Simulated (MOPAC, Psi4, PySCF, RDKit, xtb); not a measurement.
Two geometries of C2H6B2O2, SMILES OB(O)/C=C\B, singlet, relaxed at B3LYP-D3(BJ)/def2-SVP with one dihedral held; other torsions can differ between them too.

Structure A

```
12

B     -1.7269    -0.5967    -0.5674
C     -1.3019     0.7517     0.0713
C     -2.1395     1.6404     0.6485
B     -3.6732     1.3497     0.6669
O     -4.2482     0.4833    -0.2431
O     -4.4716     1.8896     1.6251
H     -2.0283    -0.6774    -1.7399
H     -1.6857    -1.6236     0.0652
H     -0.2138     0.9353     0.1102
H     -1.7307     2.5269     1.1469
H     -3.7413     0.3526    -1.0559
H     -5.3920     1.6092     1.5276
```

Structure B

```
12

B     -1.7042    -0.6052    -0.8658
C     -1.3012     0.6252    -0.0329
C     -1.5758     0.8375     1.2828
B     -2.2360    -0.1374     2.3406
O     -2.6503    -1.4103     2.0968
O     -2.3843     0.3719     3.5952
H     -1.9093    -0.5035    -2.0502
H     -1.8605    -1.7089    -0.3886
H     -0.8623     1.4706    -0.5828
H     -1.3202     1.8257     1.6919
H     -2.4902    -1.6912     1.1850
H     -2.7863    -0.2699     4.1967
```

**Question.** Which is lower in energy at the level Psi4 with DF-MP2 (frozen core)/cc-pVTZ // B3LYP-D3(BJ)/def2-SVP, and by how much?

**Answer.** B is lower, by 4.08 kcal/mol (dihedral H7–B1–C2–C3: 90° in A, 150° in B).

E(B) − E(A) in kcal/mol at the other levels, on the same two geometries: PBE/def2-TZVP // B3LYP-D3(BJ)/def2-SVP (Psi4) -4.35; PBE-D3(BJ)/def2-TZVP // B3LYP-D3(BJ)/def2-SVP (Psi4) -4.20; r2SCAN/def2-TZVP // B3LYP-D3(BJ)/def2-SVP (Psi4) -3.59; HF/cc-pVTZ // B3LYP-D3(BJ)/def2-SVP (Psi4) -4.35; UFF // B3LYP-D3(BJ)/def2-SVP (RDKit) 8.14; PM3, restricted, heats of formation // B3LYP-D3(BJ)/def2-SVP (MOPAC) 0.86; AM1, restricted, heats of formation // B3LYP-D3(BJ)/def2-SVP (MOPAC) -1.01; GFN1-xTB // B3LYP-D3(BJ)/def2-SVP (xtb) -1.97; restricted B3LYP/6-31G*, spherical d, density fitting // B3LYP-D3(BJ)/def2-SVP (PySCF) -4.86; restricted Hartree-Fock/STO-3G // B3LYP-D3(BJ)/def2-SVP (PySCF) -4.31; restricted Hartree-Fock/LANL2DZ // B3LYP-D3(BJ)/def2-SVP (PySCF) -5.07; restricted Hartree-Fock/3-21G // B3LYP-D3(BJ)/def2-SVP (PySCF) -1.86.
